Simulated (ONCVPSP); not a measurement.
**caesium (Cs): ONCV pseudisation with PBE, scalar-relativistic reference atom.**

Input for ONCVPSP 4.0.1:

```
# ATOM AND REFERENCE CONFIGURATION
# atsym  z   nc   nv     iexc    psfile
  Cs 55.00    9    3        4      upf
#
#   n    l    f
    1    0    2.00
    2    0    2.00
    2    1    6.00
    3    0    2.00
    3    1    6.00
    3    2   10.00
    4    0    2.00
    4    1    6.00
    4    2   10.00
    5    0    2.00
    5    1    6.00
    6    0    1.00
#
# PSEUDOPOTENTIAL AND OPTIMIZATION
# lmax
    2
#
#   l,   rc,      ep,       ncon, nbas, qcut
    0    3.40    0.00    3    7    2.80
    1    2.30    0.00    4    9    3.50
    2    3.55    0.04    3    7    2.80
#
# LOCAL POTENTIAL
# lloc, lpopt,  rc(5),   dvloc0
    4    5    1.90    0.00
#
# VANDERBILT-KLEINMAN-BYLANDER PROJECTORs
# l, nproj, debl
    0    2    1.60
    1    3    3.30
    2    1    3.70
#
# MODEL CORE CHARGE
# icmod, fcfact, rcfact
    0    0.00    0.00
#
# LOG DERIVATIVE ANALYSIS
# epsh1, epsh2, depsh
   -2.00    5.00    0.02
#
# OUTPUT GRID
# rlmax, drl
    6.00    0.01
#
# TEST CONFIGURATIONS
# ncnf
    4
# nvcnf
#   n    l    f
    3
    5    0    2.00
    5    1    6.00
    6    0    0.00
#
    3
    5    0    2.00
    5    1    6.00
    6    0    0.50
#
    4
    5    0    2.00
    5    1    6.00
    6    0    0.00
    6    1    1.00
#
    3
    5    0    1.00
    5    1    6.00
    6    0    1.00
#
```

Command:

```bash
oncvpsp.x < Cs.dat > Cs.out
```

Resulting log (shortened: citation, most of the input echo, consistency checks and plot data are left out):

```
ONCVPSP  (Optimized Norm-Conservinng Vanderbilt PSeudopotential)
scalar-relativistic version 4.0.1

#   n    l    f        energy (Ha)
    1    0    2.00    -1.3156316E+03
    2    0    2.00    -2.0636953E+02
    2    1    6.00    -1.8511681E+02
    3    0    2.00    -4.2903086E+01
    3    1    6.00    -3.6064756E+01
    3    2   10.00    -2.6030661E+01
    4    0    2.00    -8.0956195E+00
    4    1    6.00    -5.9097140E+00
    4    2   10.00    -2.7285956E+00
    5    0    2.00    -9.8238832E-01
    5    1    6.00    -4.9678609E-01
    6    0    1.00    -7.6670109E-02

Reference configufation results
  iterations    27
  all-electron total energy (Ha)   -7.78693031D+03

Begin loop to  construct optimized pseudo wave functions
and semi-local pseudopoentials for all angular momenta

Calculating optimized projector #   1

 for l=   0

    Fraction of norm inside rc  0.988186
    Optimizing pswf for qcut=   2.81 a_B^-1,  ecut=   3.94 Ha
    Residual kinetic energy error=  7.23D-07 Ha

    Energy error per electron        Cutoff
         Ha          eV             Ha
         0.01000     0.27211        1.64
         0.00100     0.02721        2.32
         0.00010     0.00272        2.92
         0.00001     0.00027        3.58

Calculating optimized projector #   2

 for l=   0

    Fraction of norm inside rc  0.105970
    Optimizing pswf for qcut=   2.81 a_B^-1,  ecut=   3.94 Ha
    Residual kinetic energy error=  1.04D-05 Ha

    Energy error per electron        Cutoff
         Ha          eV             Ha
         0.01000     0.27211        1.14
         0.00100     0.02721        1.76
         0.00010     0.00272        2.50
         0.00001     0.00027        3.98

   Wellstate for l =  1  n =  8
     eigenvalue =   2.8032
     asymptotic potential =   3.3032
     half-point radius =  4.5687

   Wellstate for l =  1  n =  9
     eigenvalue =   6.1032
     asymptotic potential =   6.6032
     half-point radius =  3.9529

Calculating optimized projector #   1

 for l=   1

    Fraction of norm inside rc  0.664814
    Optimizing pswf for qcut=   3.49 a_B^-1,  ecut=   6.09 Ha
    Residual kinetic energy error=  9.14D-04 Ha

    Energy error per electron        Cutoff
         Ha          eV             Ha
         0.01000     0.27211        2.69
         0.00100     0.02721        5.64
         0.00010     0.00272       43.80
         0.00001     0.00027       53.25

Calculating optimized projector #   2

 for l=   1

    Fraction of norm inside rc  0.118718
    Optimizing pswf for qcut=   3.49 a_B^-1,  ecut=   6.09 Ha
    Residual kinetic energy error=  1.56D-02 Ha

    Energy error per electron        Cutoff
         Ha          eV             Ha
         0.01000     0.27211        6.87
         0.00100     0.02721       26.90
         0.00010     0.00272       62.28
         0.00001     0.00027       70.26

Calculating optimized projector #   3

 for l=   1

    Fraction of norm inside rc  0.107058
    Optimizing pswf for qcut=   3.49 a_B^-1,  ecut=   6.09 Ha
    Residual kinetic energy error=  3.97D-01 Ha

    Energy error per electron        Cutoff
         Ha          eV             Ha
         0.01000     0.27211       12.18
         0.00100     0.02721       20.93
         0.00010     0.00272       58.17
         0.00001     0.00027       84.14

WARNING wellstate: moderately localized bound state found for n= 5 l=  2
WARNING scattering state with energy  0.05000000
WARNING will be used for the first projector

   Wellstate for l =  2  n =  6
     eigenvalue =   0.0500
     asymptotic potential =   0.5500
     half-point radius = 27.0589

Calculating optimized projector #   1

 for l=   2

    Fraction of norm inside rc  0.161070
    Optimizing pswf for qcut=   2.80 a_B^-1,  ecut=   3.91 Ha
    Residual kinetic energy error=  6.56D-05 Ha

    Energy error per electron        Cutoff
         Ha          eV             Ha
         0.01000     0.27211        1.80
         0.00100     0.02721        2.84
         0.00010     0.00272        3.94
         0.00001     0.00027       12.62

Construct Vanderbilt / Kleinmman-Bylander projectors

B matrix Hermiticity error, ll=   0
   1   2    3.7613E-05

  Orthonormal projector coefficients  3.2852E+00  4.5406E-01

B matrix Hermiticity error, ll=   1
   1   2    2.0840E-04
   1   3   -2.9314E-04
   2   3    2.0911E-04

  Orthonormal projector coefficients  7.1526E+00  3.9992E+00  1.1066E+00

Pseudoatom total energy  -20.500964

Diagnostic tests using Vanderbilt-Kleinman-Bylander pseudopotentials
  1 or more projectors used as specified by nproj input data

   l    rcore       rmatch      e in        delta e   norm test  slope test

   0   3.4188019   3.5226042  -0.9823883   0.0000012   1.0000920   1.0000849
   0   3.4188019   3.5226042  -0.0766701   0.0000033   1.0000474   0.9999455

   1   2.3036008   2.3735431  -0.4967861  -0.0000020   1.0000509   1.0000597
   1   2.3036008   2.3735431   2.8032139   0.0000548   1.0002289   1.0002289
   1   2.3036008   2.3735431   6.1032139   0.0000101   1.0004098   1.0004098

   2   3.5650022   3.6732434   0.0500000  -0.0000284   0.9999868   0.9999868

 Testing for bound ghosts
   n   l    E NL Schr. Eq   E Basis Diag.   E Cutoff

   1   0       -0.982387       -0.982387     16.40
   2   0       -0.076667       -0.068995     16.40

   2   1       -0.496788       -0.496605     94.19

   3   2       -0.014094       -0.005403     14.48

 Testing for highly-localized positive-energy ghosts
       l    <radius>/rc     E Basis Diag.   E Cutoff

       0        0.935321        1.102376     16.40  WARNING - GHOST(+)

       1        0.853052       11.068680     94.19  WARNING - GHOST(+)

Test configuration 0

   n   l     f        eae           eps        diff
   1   0  2.0000-1315.63155472
   2   0  2.0000 -206.36953090
   2   1  6.0000 -185.11681174
   3   0  2.0000  -42.90308616
   3   1  6.0000  -36.06475557
   3   2 10.0000  -26.03066084
   4   0  2.0000   -8.09561948
   4   1  6.0000   -5.90971403
   4   2 10.0000   -2.72859562
   5   0  2.0000   -0.98238832   -0.98238716    1.16D-06
   5   1  6.0000   -0.49678609   -0.49678811   -2.02D-06
   6   0  1.0000   -0.07667011   -0.07666686    3.25D-06

    Total energies and differences
      AE_ref= -7.78693031D+03  AE_tst= -7.78693031D+03  dif=  0.00D+00
      PS_ref= -2.05009642D+01  PS_tst= -2.05009642D+01  dif= -3.55D-15
      PSP excitation error=  3.55D-15

Test configuration 1

   n   l     f        eae           eps        diff
   1   0  2.0000-1315.82460355
   2   0  2.0000 -206.56249833
   2   1  6.0000 -185.30976430
   3   0  2.0000  -43.09603761
   3   1  6.0000  -36.25770439
   3   2 10.0000  -26.22361763
   4   0  2.0000   -8.28834043
   4   1  6.0000   -6.10238398
   4   2 10.0000   -2.92114000
   5   0  2.0000   -1.17371570   -1.17427606   -5.60D-04
   5   1  6.0000   -0.68612046   -0.68617611   -5.57D-05

    Total energies and differences
      AE_ref= -7.78693031D+03  AE_tst= -7.78678833D+03  dif=  1.42D-01
      PS_ref= -2.05009642D+01  PS_tst= -2.03589728D+01  dif=  1.42D-01
      PSP excitation error= -1.12D-05

Test configuration 2

   n   l     f        eae           eps        diff
   1   0  2.0000-1315.72140573
   2   0  2.0000 -206.45934914
   2   1  6.0000 -185.20662506
   3   0  2.0000  -42.99289667
   3   1  6.0000  -36.15456517
   3   2 10.0000  -26.12047336
   4   0  2.0000   -8.18534318
   4   1  6.0000   -5.99941888
   4   2 10.0000   -2.81825321
   5   0  2.0000   -1.07160835   -1.07179320   -1.85D-04
   5   1  6.0000   -0.58532635   -0.58533148   -5.13D-06
   6   0  0.5000   -0.14088201   -0.14088039    1.62D-06

    Total energies and differences
      AE_ref= -7.78693031D+03  AE_tst= -7.78687627D+03  dif=  5.40D-02
      PS_ref= -2.05009642D+01  PS_tst= -2.04469160D+01  dif=  5.40D-02
      PSP excitation error= -1.41D-06

Test configuration 3

   n   l     f        eae           eps        diff
   1   0  2.0000-1315.67832270
   2   0  2.0000 -206.41633766
   2   1  6.0000 -185.16358966
   3   0  2.0000  -42.94996069
   3   1  6.0000  -36.11162617
   3   2 10.0000  -26.07753464
   4   0  2.0000   -8.14242884
   4   1  6.0000   -5.95649331
   4   2 10.0000   -2.77530781
   5   0  2.0000   -1.02874967   -1.02920254   -4.53D-04
   5   1  6.0000   -0.54196213   -0.54201491   -5.28D-05
   6   1  1.0000   -0.04760670   -0.04760686   -1.61D-07

    Total energies and differences
      AE_ref= -7.78693031D+03  AE_tst= -7.78687993D+03  dif=  5.04D-02
      PS_ref= -2.05009642D+01  PS_tst= -2.04505766D+01  dif=  5.04D-02
      PSP excitation error=  3.29D-07

Test configuration 4

   n   l     f        eae           eps        diff
   1   0  2.0000-1316.07288693
   2   0  2.0000 -206.80760847
   2   1  6.0000 -185.55490609
   3   0  2.0000  -43.34007541
   3   1  6.0000  -36.50172712
   3   2 10.0000  -26.46773890
   4   0  2.0000   -8.52730272
   4   1  6.0000   -6.34041604
   4   2 10.0000   -3.15601258
   5   0  1.0000   -1.35535859   -1.37661317   -2.13D-02
   5   1  6.0000   -0.84508287   -0.84958458   -4.50D-03
   6   0  1.0000   -0.27258316   -0.27378554   -1.20D-03

    Total energies and differences
      AE_ref= -7.78693031D+03  AE_tst= -7.78576598D+03  dif=  1.16D+00
      PS_ref= -2.05009642D+01  PS_tst= -1.93262404D+01  dif=  1.17D+00
      PSP excitation error= -1.04D-02
```

The run took about 5 s on one core of a shared server CPU.
